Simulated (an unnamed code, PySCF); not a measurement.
C₅H₁₅BGe (SMILES C[B](C)[Ge]([CH3])([CH3])[CH3]), singlet, geometry from GFN2-xTB. Base run: PySCF with CASSCF(4,6)/STO-3G.

Input for PySCF:
```python
from pyscf import gto, scf, mcscf
import numpy

mol = gto.Mole()
mol.atom = '''
    Ge   -0.47593844   -0.07328892   -0.02417590
    C    -1.30886638   -0.60634212    1.70906297
    C    -1.51989594    1.49605063   -0.67925154
    C    -0.90398923   -1.55735117   -1.29067777
    B     1.54579142    0.26657997    0.10088895
    C     2.38955954   -0.50510008    1.17250942
    C     2.21481161    1.29073021   -0.87895005
    H    -0.84882557   -1.50863768    2.10143294
    H    -2.37045268   -0.79887401    1.58464871
    H    -1.19592091    0.17713985    2.45299026
    H    -2.57853001    1.26043422   -0.73595495
    H    -1.19067140    1.79646050   -1.66986557
    H    -1.40226860    2.34754030   -0.01487732
    H    -0.42669875   -2.48210184   -0.98025290
    H    -1.97537373   -1.72847644   -1.33364671
    H    -0.55943808   -1.32233611   -2.29338634
    H     2.16271757   -0.08247902    2.15338336
    H     2.10836408   -1.55592072    1.23898457
    H     3.46817588   -0.44788856    1.03971800
    H     1.68702776    2.24456609   -0.87348487
    H     2.12373926    0.91875751   -1.90103097
    H     3.26951039    1.48623633   -0.69563208
'''
mol.basis = 'sto-3g'
mol.verbose = 4
mol.build()

mf = scf.RHF(mol)
mf.kernel()
mc = mcscf.CASSCF(mf, 6, 4)
mc.fix_spin_(ss=0.0)
mc.kernel()
occ = numpy.linalg.eigvalsh(mc.fcisolver.make_rdm1(mc.ci, mc.ncas, mc.nelecas))[::-1]
ss = mc.fcisolver.spin_square(mc.ci, mc.ncas, mc.nelecas)[0]
print('natural occupations', occ.round(4), ' <S^2>', round(ss, 4))
```

Programs used: unnamed code, PySCF; a row that names a program was run with it.

The base run was repeated with changes; each row names its change, and settings that it needs were set with it.

```
change                                                ΔE vs base (mEh)            natural occupations  <S^2> of the state
----------------------------------------------------  ----------------  -----------------------------  ------------------
base                                                             0.000  1.98 1.97 0.02 0.02 0.00 0.00                0.00
code = unnamed                                                   -0.210                              -                   -
correction = SC-NEVPT2                                          -310.4  1.98 1.97 0.02 0.02 0.00 0.00                0.00
orbitals = fixed (CASCI)                                    (withheld)  1.99 1.99 0.01 0.01 0.00 0.00                0.00
active space = 10 electrons, 8 orbitals                     (withheld)                     (withheld)                0.00
orbitals = fixed (CASCI); correction = SC-NEVPT2            (withheld)  1.99 1.99 0.01 0.01 0.00 0.00                0.00
solver = newton                                                  0.000  1.98 1.97 0.02 0.02 0.00 0.00                0.00
code = unnamed; correction = SC-NEVPT2, all electrons            -310.5                              -                   -
active space = 4 electrons, 3 orbitals                          16.969                 2.00 1.98 0.02                0.00
active space = 6 electrons, 4 orbitals                          16.902            2.00 2.00 1.98 0.02                0.00
state_average = 2 states                                         7.287                              -                   -
```

Question: Fill in the missing entries.

Answer: 
- orbitals = fixed (CASCI), ΔE vs base (mEh): 19.800
- active space = 10 electrons, 8 orbitals, ΔE vs base (mEh): -11.681
- active space = 10 electrons, 8 orbitals, natural occupations: 2.00 2.00 1.99 1.98 1.97 0.03 0.02 0.02
- orbitals = fixed (CASCI); correction = SC-NEVPT2, ΔE vs base (mEh): -308.9

Active orbitals are taken around the Fermi level unless the row says otherwise; CASSCF can end in different local minima, and two programs can end on different orbitals. State-averaged rows give the lowest state.
